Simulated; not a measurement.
The numbers below are computed, except where a source is named.
All-electron atom: Lr2+ in [Rn] 5f13.5 6d1 7p0.5 (fractional occupations, a model configuration).

Code: a radial shooting solver on a logarithmic mesh with Libxc functionals. Model: non-relativistic Kohn-Sham, BLYP, spin-polarised, spherical densities, point nucleus; open shells are filled with parallel spins first (spin-orbit coupling, left out, can overturn this in heavy ions); relativity is left out, which matters for an element this heavy.

Energy parts (hartree):
| part | energy |
|---|---|
| total | -33562.8894 |
| kinetic | 33557.9074 |
| electron-nucleus | -79591.5703 |
| Hartree | 12996.1479 |
| exchange-correlation | -525.3744 |

Orbitals (lengths in bohr, moments of r in powers of bohr; r(90%) holds 90 % of the orbital's charge):
| orbital | occ. | eigenvalue (hartree) | <r^4> | r(90%) |
|---|---|---|---|---|
| 1s up | 1 | -4668.479 | 2.078e-07 | 0.0261 |
| 1s down | 1 | -4668.479 | 2.078e-07 | 0.0261 |
| 2s up | 1 | -828.7715 | 0.00003191 | 0.0935 |
| 2s down | 1 | -828.7703 | 0.00003191 | 0.0935 |
| 2p up | 3 | -804.9666 | 0.00001964 | 0.0829 |
| 2p down | 3 | -804.9657 | 0.00001964 | 0.0829 |
| 3s up | 1 | -216.9474 | 0.0009904 | 0.219 |
| 3s down | 1 | -216.9427 | 0.0009904 | 0.219 |
| 3p up | 3 | -204.9954 | 0.0008489 | 0.212 |
| 3p down | 3 | -204.9911 | 0.0008489 | 0.212 |
| 3d up | 5 | -182.6464 | 0.0005287 | 0.189 |
| 3d down | 5 | -182.6429 | 0.0005286 | 0.189 |
| 4s up | 1 | -58.25516 | 0.01762 | 0.448 |
| 4s down | 1 | -58.25295 | 0.01761 | 0.448 |
| 4p up | 3 | -52.51162 | 0.01768 | 0.449 |
| 4p down | 3 | -52.50926 | 0.01767 | 0.449 |
| 4d up | 5 | -41.73817 | 0.01729 | 0.449 |
| 4d down | 5 | -41.73537 | 0.01729 | 0.449 |
| 4f up | 7 | -26.62977 | 0.01509 | 0.435 |
| 4f down | 7 | -26.62581 | 0.01509 | 0.435 |
| 5s up | 1 | -13.30159 | 0.2774 | 0.889 |
| 5s down | 1 | -13.28774 | 0.2773 | 0.889 |
| 5p up | 3 | -10.91486 | 0.3231 | 0.925 |
| 5p down | 3 | -10.90084 | 0.3230 | 0.925 |
| 5d up | 5 | -6.64752 | 0.4755 | 1.02 |
| 5d down | 5 | -6.63309 | 0.4751 | 1.02 |
| 6s up | 1 | -2.26452 | 7.478 | 2.03 |
| 6s down | 1 | -2.24334 | 7.442 | 2.03 |
| 6p up | 3 | -1.59622 | 12.27 | 2.30 |
| 6p down | 3 | -1.57335 | 12.24 | 2.30 |
| 5f up | 7 | -1.49999 | 1.863 | 1.42 |
| 5f down | 6.5 | -1.48388 | 1.848 | 1.42 |
| 6d up | 1 | -0.66031 | 59.99 | 3.45 |
| 6d down | 0 | -0.63628 | 61.04 | 3.47 |
| 7p up | 0.5 | -0.43218 | 494.4 | 5.82 |

The highest occupied level is 7p up at -11.760 eV. The configuration is held as typed, so some empty levels lie below it. The density falls to 0.001 e/bohr^3 at r = 4.19 bohr. Spin moment in Bohr magnetons: 2.

Timing: the calculation behind this needed 0.28 s of wall time on one thread (processor not recorded).
